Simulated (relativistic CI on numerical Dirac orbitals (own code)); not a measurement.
## Inner-shell lines of Ts96+

Computed by Dirac-Coulomb-Breit CI, separate exchange-only KLI orbitals for each configuration, model QED, valence Slater integrals scaled by 0.85 (own radial code, finite nucleus).

Configurations in the expansion (outside the closed core 1s2 2s2 3s2 3p6): 2p6 3d3, 2p5 3d4, 2p5 3d3 4s. Levels of other configurations are missing.

The table holds the strongest lines. The upper levels have an inner-shell vacancy. Auger decay, open to those above the ionisation limit, is not computed, and radiative decays to configurations outside the model are missing too. Absolute energies can be off by a few tenths of a per cent, and at this charge the scaling can make term splittings too narrow, so close lines can change order. LS names give the leading component, which can be well under half, for lower levels too. Brackets number the levels in order of energy.

| λ (Å) | Upper | Lower | A (s⁻¹) | gA (s⁻¹) |
| --- | --- | --- | --- | --- |
| 0.517293 | 2p5 3d4 2F°_5/2 [34] | 2p6 3d3 2D_3/2 [1] | 1.44e+16 | 8.62e+16 |
| 0.517027 | 2p5 3d4 2G°_7/2 [71] | 2p6 3d3 2G_7/2 [5] | 1.39e+16 | 1.11e+17 |
| 0.517011 | 2p5 3d4 4F°_9/2 [129] | 2p6 3d3 4F_9/2 [17] | 1.00e+16 | 1.00e+17 |
| 0.517009 | 2p5 3d4 2D°_5/2 [82] | 2p6 3d3 2D_5/2 [7] | 1.80e+16 | 1.08e+17 |
| 0.516991 | 2p5 3d4 2G°_7/2 [69] | 2p6 3d3 2H_9/2 [3] | 1.34e+16 | 1.07e+17 |
| 0.516982 | 2p5 3d4 2G°_9/2 [70] | 2p6 3d3 2H_9/2 [3] | 8.12e+15 | 8.12e+16 |
| 0.516963 | 2p5 3d4 2F°_5/2 [73] | 2p6 3d3 2G_7/2 [5] | 1.43e+16 | 8.60e+16 |
| 0.516915 | 2p5 3d4 2H°_11/2 [110] | 2p6 3d3 2H_11/2 [10] | 1.25e+16 | 1.50e+17 |
| 0.516864 | 2p5 3d4 2H°_9/2 [75] | 2p6 3d3 2H_9/2 [3] | 7.78e+15 | 7.78e+16 |
| 0.516833 | 2p5 3d4 2G°_9/2 [107] | 2p6 3d3 4F_9/2 [9] | 1.18e+16 | 1.18e+17 |
| 0.516509 | 2p5 3d4 2F°_5/2 [124] | 2p6 3d3 2F_7/2 [14] | 1.23e+16 | 7.39e+16 |
| 0.516502 | 2p5 3d4 2G°_9/2 [119] | 2p6 3d3 2H_11/2 [10] | 1.29e+16 | 1.29e+17 |
| 0.516232 | 2p5 3d4 2F°_7/2 [133] | 2p6 3d3 4F_9/2 [17] | 1.68e+16 | 1.34e+17 |
| 0.332427 | 2p5 3d4 2H°_9/2 [279] | 2p6 3d3 2H_9/2 [3] | 7.23e+15 | 7.23e+16 |
| 0.33224 | 2p5 3d4 2H°_11/2 [296] | 2p6 3d3 2H_11/2 [10] | 1.26e+16 | 1.51e+17 |
| 0.332218 | 2p5 3d4 2G°_7/2 [283] | 2p6 3d3 2H_9/2 [3] | 1.30e+16 | 1.04e+17 |
| 0.332133 | 2p5 3d4 2G°_7/2 [297] | 2p6 3d3 4F_9/2 [9] | 8.65e+15 | 6.92e+16 |
| 0.332039 | 2p5 3d4 4F°_9/2 [319] | 2p6 3d3 4F_9/2 [17] | 1.04e+16 | 1.04e+17 |
| 0.332031 | 2p5 3d4 2H°_11/2 [320] | 2p6 3d3 4F_9/2 [17] | 1.17e+16 | 1.40e+17 |
| 0.331988 | 2p5 3d4 2F°_7/2 [331] | 2p6 3d3 2D_5/2 [19] | 1.07e+16 | 8.57e+16 |

Timing: the calculation behind this took 0.72 s on one thread (processor not recorded).
